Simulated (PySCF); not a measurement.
PySCF input for Al(F)(Me)2(OH2) (C2H8AlFO), SMILES O.[CH3][Al]([CH3])[F] (of its parts, which are bonded in the computed structure), neutral, multiplicity 1, B3LYP-D3(BJ)/def2-SVP. The structure is a stationary point at B3LYP-D3(BJ)/def2-SVP. The structure was generated by enumeration; whether it is a known compound was not checked.

```python
import numpy as np
from pyscf import gto, scf, dft, df
from pyscf.hessian import thermo

mol = gto.M(
    atom='''
    Al    0.18509861    0.18250650    0.04937814
    F     1.08465361   -0.67973929   -1.12444597
    C     0.87146867    0.08069177    1.87715937
    H     1.21129983   -0.93769009    2.13266930
    H     0.11614049    0.37696153    2.62601088
    H     1.73723125    0.75207754    2.01674086
    C    -0.83564445    1.71080969   -0.64741233
    H    -1.67992795    1.99451828    0.00697807
    H    -1.24221586    1.53131866   -1.65902482
    H    -0.19579264    2.60771995   -0.72640886
    O    -1.19779991   -1.30684556   -0.12168336
    H    -2.02496149   -1.02643031   -0.54331119
    H    -0.72248412   -1.84765082   -0.78057146
    ''',
    basis='def2-SVP',
    charge=0,
    spin=0,
    max_memory=1600,
    verbose=3,
)
mf = dft.RKS(mol, xc='b3lyp').density_fit(auxbasis='def2-universal-jkfit')
mf.disp = 'd3bj'
mf.grids.level = 3
mf.conv_tol = 1e-11
mf.max_cycle = 100
mf.kernel()

# [left out here: the lines that compute and print the analytic Hessian (its translational invariance restored by hand, since the grid's response is missing), thermochemistry and intensities]
```

It prints:

```
converged SCF energy = -498.411357801118

WARN: DFTD3 does not support analytical Hessian, using finite difference


WARN: Mole.unit (angstrom) is changed to Bohr

Mode                                 0                   1                   2
Irrep
Freq [cm^-1]                       82.2791             99.0372            136.4875
Reduced mass [au]                   1.0279              1.0496              3.1043
Force const [Dyne/A]                0.0041              0.0061              0.0341
Char temp [K]                     118.3813            142.4924            196.3751
Normal mode                   x     y     z       x     y     z       x     y     z
       0  Al                -0.00  0.00  0.00    0.01 -0.01 -0.01   -0.00  0.03 -0.02
       1   F                 0.01  0.01  0.01   -0.00 -0.02  0.00   -0.02  0.05 -0.05
       2   C                 0.02 -0.00 -0.00    0.02  0.02 -0.01   -0.07 -0.10  0.00
       3   H                -0.48 -0.12  0.16    0.17  0.06 -0.04   -0.15 -0.15 -0.07
       4   H                 0.21  0.51 -0.01   -0.02 -0.11  0.00   -0.11 -0.13 -0.02
       5   H                 0.36 -0.41 -0.18   -0.08  0.14  0.01   -0.04 -0.16  0.13
       6   C                -0.03 -0.01  0.00   -0.00 -0.01  0.01    0.04  0.03 -0.07
       7   H                -0.12 -0.12 -0.07   -0.32 -0.36 -0.24   -0.03  0.03 -0.17
       8   H                 0.10  0.03 -0.05    0.43  0.19 -0.20    0.16  0.03 -0.12
       9   H                -0.08  0.04  0.14   -0.16  0.15  0.52    0.05  0.03 -0.00
      10   O                 0.00 -0.00 -0.01   -0.02  0.02  0.00    0.05 -0.03  0.13
      11   H                 0.01 -0.01 -0.03   -0.01  0.04  0.01   -0.01 -0.14  0.18
      12   H                 0.02 -0.00 -0.00   -0.04 -0.00  0.01    0.03 -0.06  0.13
Mode                                 3                   4                   5
Irrep
Freq [cm^-1]                      142.3147            164.7932            205.5323
[...]
       1   F                -0.00  0.00  0.00    0.00 -0.00 -0.00    0.00  0.00 -0.00
       2   C                 0.05 -0.01  0.12    0.01 -0.00  0.02   -0.04 -0.02  0.02
       3   H                -0.13 -0.19 -0.45   -0.02 -0.03 -0.06    0.47  0.09 -0.25
       4   H                -0.35  0.08 -0.35   -0.05  0.02 -0.05   -0.02  0.41 -0.15
       5   H                -0.02  0.17 -0.48   -0.00  0.03 -0.06    0.08 -0.20  0.20
       6   C                -0.01  0.01 -0.00    0.07 -0.10  0.05    0.04  0.02 -0.00
       7   H                 0.01 -0.06  0.04   -0.09  0.37 -0.33   -0.23 -0.13 -0.27
       8   H                 0.03 -0.07 -0.00   -0.18  0.46  0.02   -0.38 -0.07  0.18
       9   H                 0.06 -0.04  0.02   -0.41  0.24 -0.17    0.16 -0.07  0.13
      10   O                 0.00  0.00  0.00   -0.00 -0.00 -0.00    0.00  0.00  0.00
      11   H                 0.00  0.00 -0.00   -0.00 -0.00  0.00    0.00 -0.00 -0.00
      12   H                -0.00  0.00 -0.00   -0.00 -0.00  0.00   -0.01 -0.00 -0.00
Mode                                21                  22                  23
Irrep
Freq [cm^-1]                     1432.7446           1436.2979           1441.0071
Reduced mass [au]                   1.0527              1.0516              1.0502
Force const [Dyne/A]                1.2732              1.2782              1.2848
Char temp [K]                    2061.4006           2066.5129           2073.2884
Normal mode                   x     y     z       x     y     z       x     y     z
       0  Al                -0.00  0.00 -0.00    0.00  0.00  0.00   -0.00  0.00  0.00
       1   F                 0.00 -0.00  0.00   -0.00 -0.00 -0.00   -0.00 -0.00 -0.00
       2   C                -0.02  0.05  0.01    0.03  0.02 -0.01   -0.02  0.01  0.01
       3   H                 0.23  0.17  0.22   -0.33 -0.05  0.22    0.21  0.08  0.00
       4   H                -0.32 -0.41 -0.12   -0.01 -0.36  0.10   -0.11 -0.02 -0.09
       5   H                 0.40 -0.45 -0.26   -0.02  0.10 -0.19    0.15 -0.20 -0.02
       6   C                 0.00 -0.01 -0.02    0.04  0.03  0.02   -0.02  0.01  0.05
       7   H                 0.07  0.15  0.01   -0.35 -0.29 -0.33   -0.10 -0.36  0.08
       8   H                -0.05 -0.13  0.03   -0.40  0.05  0.18    0.27  0.39 -0.15
       9   H                -0.07  0.06  0.21    0.26 -0.16 -0.06    0.11 -0.14 -0.62
      10   O                 0.00 -0.00 -0.00    0.00  0.00  0.00    0.00  0.00 -0.00
      11   H                -0.00  0.01  0.01    0.00 -0.01 -0.01   -0.00 -0.01 -0.00
      12   H                 0.01 -0.00  0.00   -0.01 -0.00 -0.01   -0.02 -0.01 -0.01
Mode                                24                  25                  26
Irrep
Freq [cm^-1]                     1602.6366           3002.3490           3010.3920
Reduced mass [au]                   1.0793              1.0374              1.0365
Force const [Dyne/A]                1.6333              5.5095              5.5343
Char temp [K]                    2305.8373           4319.7117           4331.2839
Normal mode                   x     y     z       x     y     z       x     y     z
       0  Al                 0.00 -0.00 -0.00    0.00 -0.00  0.00   -0.00 -0.00 -0.00
       1   F                -0.00  0.00 -0.00   -0.00  0.00  0.00   -0.00  0.00  0.00
       2   C                -0.00 -0.00  0.00   -0.00  0.00 -0.00    0.02  0.00  0.05
       3   H                -0.00 -0.00 -0.00    0.02 -0.05  0.01   -0.16  0.50 -0.11
       4   H                 0.00  0.00  0.00   -0.04  0.02  0.04    0.40 -0.16 -0.37
       5   H                -0.00  0.00 -0.00    0.05  0.04  0.01   -0.45 -0.36 -0.06
       6   C                 0.00  0.00  0.00   -0.03  0.04 -0.02   -0.00  0.00 -0.00
       7   H                -0.01 -0.02 -0.00    0.45 -0.14 -0.36    0.05 -0.01 -0.04
       8   H                -0.01  0.01  0.00    0.21  0.11  0.54    0.02  0.01  0.06
       9   H                 0.01 -0.01 -0.01   -0.31 -0.40  0.03   -0.03 -0.04  0.00
      10   O                -0.03 -0.02 -0.06   -0.00  0.00 -0.00    0.00  0.00  0.00
      11   H                -0.15  0.38  0.52    0.00  0.00  0.00    0.00  0.00  0.00
      12   H                 0.55 -0.07  0.43   -0.00 -0.00 -0.00   -0.00 -0.00 -0.00
Mode                                27                  28                  29
Irrep
Freq [cm^-1]                     3082.0433           3085.1466           3090.3410
Reduced mass [au]                   1.1002              1.0985              1.0992
Force const [Dyne/A]                6.1576              6.1602              6.1849
Char temp [K]                    4434.3741           4438.8391           4446.3127
Normal mode                   x     y     z       x     y     z       x     y     z
       0  Al                -0.00  0.00  0.00   -0.00 -0.00 -0.00    0.00  0.00 -0.00
       1   F                 0.00 -0.00 -0.00    0.00  0.00  0.00   -0.00  0.00  0.00
       2   C                 0.00  0.00 -0.00    0.01  0.00 -0.00    0.07  0.03 -0.03
       3   H                -0.00  0.00 -0.00    0.00 -0.01  0.00    0.07 -0.14  0.03
       4   H                -0.03  0.01  0.03   -0.03  0.01  0.03   -0.39  0.17  0.40
       5   H                -0.03 -0.02 -0.01   -0.04 -0.03 -0.01   -0.57 -0.44 -0.10
       6   C                -0.04  0.01  0.08   -0.06 -0.05 -0.03    0.01  0.00 -0.00
       7   H                 0.56 -0.19 -0.43    0.11 -0.05 -0.10   -0.04  0.01  0.03
       8   H                -0.22 -0.09 -0.51    0.18  0.07  0.47   -0.00 -0.00 -0.00
       9   H                 0.12  0.18  0.00    0.45  0.64 -0.06   -0.04 -0.05  0.00
      10   O                 0.00  0.00 -0.00   -0.00  0.00  0.00   -0.00 -0.00 -0.00
      11   H                -0.00  0.00  0.00    0.00  0.00 -0.00    0.00 -0.00 -0.00
      12   H                 0.00 -0.00  0.00    0.00 -0.00 -0.00   -0.00  0.00  0.00
Mode                                30                  31                  32
Irrep
Freq [cm^-1]                     3098.3765           3704.9520           3831.9591
Reduced mass [au]                   1.1007              1.0507              1.0771
Force const [Dyne/A]                6.2255              8.4976              9.3181
Char temp [K]                    4457.8740           5330.6010           5513.3359
Normal mode                   x     y     z       x     y     z       x     y     z
       0  Al                 0.00 -0.00 -0.00   -0.00 -0.00 -0.00   -0.00  0.00  0.00
       1   F                -0.00  0.00  0.00    0.00 -0.00 -0.00   -0.00 -0.00 -0.00
       2   C                 0.03 -0.08 -0.01    0.00  0.00  0.00    0.00 -0.00 -0.00
       3   H                -0.24  0.72 -0.18   -0.00  0.00 -0.00    0.00 -0.00  0.00
       4   H                -0.34  0.12  0.34    0.00 -0.00 -0.00    0.00 -0.00 -0.00
       5   H                 0.19  0.13  0.03    0.00  0.00  0.00   -0.00 -0.00  0.00
       6   C                 0.00  0.00 -0.00    0.00  0.00 -0.00   -0.00 -0.00 -0.00
       7   H                -0.01  0.00  0.01    0.00 -0.00  0.00    0.00 -0.00 -0.00
       8   H                 0.00  0.00  0.01    0.00 -0.00 -0.00    0.00  0.00  0.00
       9   H                -0.00 -0.00  0.00   -0.00  0.00 -0.00    0.00 -0.00  0.00
      10   O                -0.00  0.00  0.00    0.01 -0.02 -0.05    0.06 -0.03  0.01
      11   H                -0.00 -0.00 -0.00    0.32 -0.12  0.14   -0.77  0.26 -0.38
      12   H                 0.00  0.00  0.00   -0.44  0.52  0.59   -0.16  0.20  0.25
temperature 298.1500 [K]
pressure 101325.00 [Pa]
Rotational constants [GHz] 3.19629 3.03464 2.58822
Symmetry number 1
Zero-point energy (ZPE) 0.09844 [Eh]   258451.502 [J/mol]
                           tot       elec      trans        rot        vib
Entropy [J/mol/K]       386.883      0.000    165.417    112.763    108.703
Cv [J/mol/K]            132.952      0.000     12.472     12.472    108.009
Cp [J/mol/K]            141.267      0.000     20.786     12.472    108.009
Internal energy [J/mol]                      3718.434   3718.434 275999.682
Internal energy [Eh]   -498.30340  -498.41136
Enthalpy [J/mol]                             6197.391   3718.434 275999.682
Enthalpy [Eh]          -498.30246
Gibbs free energy [J/mol]                  -43121.688 -29901.918 243589.869
Gibbs free energy [Eh] -498.34639
static polarisability / bohr^3: [[46.677 -1.832  4.69 ]
 [-1.83  47.826 -0.957]
 [ 4.69  -0.957 49.143]]
largest difference of analytic and finite-field dipole derivatives / e: 0.0006565496908454982
mode   freq/cm-1   IR/(km/mol)   Raman/(A^4/amu)   depolarisation
   1       82.28         0.120             0.036            0.748
   2       99.04         0.140             0.075            0.722
   3      136.49         5.172             0.760            0.723
   4      142.31         0.917             0.445            0.750
   5      164.79         9.316             1.223            0.607
   6      205.53        12.776             1.673            0.749
   7      213.02        42.782             0.361            0.707
   8      256.00        77.222             1.309            0.749
   9      376.61        25.626             0.822            0.054
  10      508.82       210.827             1.488            0.749
  11      541.60        21.201            17.166            0.096
  12      596.69        74.424             0.930            0.261
  13      608.82         1.735             1.496            0.588
  14      635.21         6.255             1.931            0.598
  15      684.51        32.732             1.063            0.735
  16      701.37        99.908             0.756            0.722
  17      729.10       187.686             0.802            0.665
  18      833.94       178.216             0.295            0.533
  19     1222.21        27.007             1.263            0.069
  20     1224.99        36.044             0.829            0.549
  21     1428.14         0.583            17.526            0.750
  22     1432.74         0.104             7.451            0.750
  23     1436.30         1.292             9.361            0.745
  24     1441.01         1.873            13.471            0.749
  25     1602.64        80.920             5.188            0.655
  26     3002.35        10.121           109.027            0.010
  27     3010.39         5.823           159.624            0.003
  28     3082.04        20.785            85.283            0.733
  29     3085.15        14.450            97.234            0.745
  30     3090.34        18.476            99.656            0.750
  31     3098.38        17.356           103.707            0.733
  32     3704.95        97.415            59.294            0.077
  33     3831.96       131.230            38.732            0.460
max |gradient| / (hartree/bohr): 0.00024943509003062797
APT charges: [ 1.5761 -0.7095 -0.4231 -0.0114 -0.0017  0.0031 -0.4335 -0.0058 -0.0242
  0.0123 -0.6471  0.3179  0.3471]
```

The run converged.
